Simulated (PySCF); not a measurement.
These are TPSSh-D3(BJ)/def2-TZVP // CAM-B3LYP-D3(BJ)/def2-TZVP in PySCF 2.14.0 values and carry that method's errors. Gas-phase values, no solvent. One relaxed conformer stands for a flexible species; it need not be the lowest. Excitations are Tamm–Dancoff values on a coarser integration grid. The basis has no diffuse functions, so Rydberg states are missing or too high.

Reference species (SMILES): `N(=B)C=C` (neutral, multiplicity 1).

| Property | Result |
|---|---|
| S1 excitation (TDA) | 5.71 eV |
| HOMO | -6.22 eV |
| brightest of the four lowest singlets (TDA) | 5.85 eV |

After one change: the S1 excitation (TDA) falls by 0.97 eV; the HOMO decreases by 0.17 eV; the brightest of the four lowest singlets (TDA) decreases by 0.31 eV.

**Question.** Name the change that produced these shifts. The new species is one of these.
A. `BN=C=C`
B. `NC1=CB1`
C. `BNC#C`
D. `[H]/B=C/N=C`

**Answer.** A, `BN=C=C`
